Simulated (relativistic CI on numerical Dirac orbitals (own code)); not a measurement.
Method of calculation: Dirac-Coulomb-Breit CI, separate exchange-only KLI orbitals for each configuration, QED by a radiative potential, unscaled Slater integrals (own radial code, finite nucleus).

Configuration list (outside the closed core [Kr] 4d10 4f14 5s2): 5p6 5d10 6s, 5p6 5d10 5f, 5p6 5d10 6p, 5p6 5d10 6d, 5p6 5d9 6s 5f, 5p6 5d10 6f, 5p6 5d9 6s2, 5p6 5d10 6g, 5p6 5d10 5g, 5p6 5d9 6s 5g, 5p6 5d10 7s, 5p5 5d10 6s 5f, 5p6 5d9 6s 6p, 5p6 5d10 7p, 5p6 5d10 7d, 5p6 5d9 6s 6d, 5p6 5d10 8s, 5p5 5d10 6s 5g. Double excitations out of closed p, d and f shells are left out; levels of such configurations are missing from the list, as are those of other unlisted configurations, and high levels can miss mixing partners.

At this charge transitions that keep the count of f electrons are usually good to a few per cent. Levels that differ in their count of f electrons can be misplaced by several ten thousand cm⁻¹, since the correlation energy of f electrons is missing or only estimated; rates across such gaps can be off by orders of magnitude.

Outline of the computed level scheme of Md XXIII. Lowest level of each configuration: 5p6 5d10 6s 2S_1/2 at 0.000 eV; 5p6 5d10 5f 2F°_5/2 at 11.159 eV; 5p6 5d10 6p 2P°_1/2 at 34.934 eV; 5p6 5d10 6d 2D_3/2 at 127.505 eV; 5p6 5d9 6s2 2D_5/2 at 143.189 eV; 5p6 5d9 6s 5f 4P°_1/2 at 144.882 eV; 5p6 5d10 5g 2G_7/2 at 161.269 eV; 5p6 5d9 6s 6p 4P°_5/2 at 173.307 eV.

Some strong electric-dipole decays among the lowest 45 levels: 5p6 5d10 5g 2G_7/2 → 5p6 5d10 5f 2F°_5/2 (9.0e+11 s⁻¹); 5p6 5d10 5g 2G_9/2 → 5p6 5d10 5f 2F°_7/2 (8.9e+11 s⁻¹); 5p6 5d10 6d 2D_3/2 → 5p6 5d10 6p 2P°_1/2 (2.9e+11 s⁻¹); 5p6 5d9 6s 5f 4D°_1/2 → 5p6 5d10 6s 2S_1/2 (1.7e+11 s⁻¹); 5p6 5d10 6d 2D_3/2 → 5p6 5d10 5f 2F°_5/2 (1.6e+11 s⁻¹); 5p6 5d9 6s 5f 4D°_3/2 → 5p6 5d10 6s 2S_1/2 (1.6e+11 s⁻¹); 5p6 5d10 6d 2D_5/2 → 5p6 5d10 5f 2F°_7/2 (1.5e+11 s⁻¹); 5p6 5d10 6d 2D_5/2 → 5p6 5d10 6p 2P°_3/2 (1.2e+11 s⁻¹).

LS names give the leading component of a level, which can be under half, so a name can repeat, a term be missing and a line seem to break the LS rules.

The run behind this took 2.9 s (wall time) on one thread of Intel Xeon Platinum 8259CL (Skylake/Cascade Lake). The host was shared, so the time is rough.
